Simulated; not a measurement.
`CB([SiH3])Cl` + `BC=C` → `BB(C)Cl` + `C=C[SiH3]`  (redistribution)

Calculated with an electronic-structure code (gas phase, PBE0-D4/def2-TZVP geometries, no zero-point term in ΔE). CBS: MP2 limit from def2 TZ/QZ plus the TZ coupled-cluster correction, frozen cores. Functionals use def2-TZVPP.

| species | ωB97M-V energy (Eh) |
| --- | --- |
| `CB([SiH3])Cl` | -816.24002 |
| `BC=C` | -103.99502 |
| `BB(C)Cl` | -550.98337 |
| `C=C[SiH3]` | -369.24464 |

(1) Work out ΔE.

Largest T1 diagnostic among the species: 0.012.

Results:

(1) ΔE = (-550.98337) + (-369.24464) − (-816.24002) − (-103.99502) = 0.00703 Eh = +18.5 kJ/mol. CCSD(T)/CBS gives +19.7 kJ/mol.

Leaving LDA and LC-ωPBE aside and taking each functional with its dispersion term where it has one, the values, not all of them listed here, spread over 5.1 kJ/mol, from ωB97X-V to PBE-D4. At CCSD(T), def2-SVP lies +8.0 kJ/mol from the extrapolated value and def2-TZVPP +0.9 kJ/mol.

Wall times of runs on species here: PBE0-D4/def2-TZVP vibrational analysis (4 runs), 58 s to 7.9 min each. They ran on 2 threads of Arm Neoverse V1 (where recorded). Some shared hosts; development build.
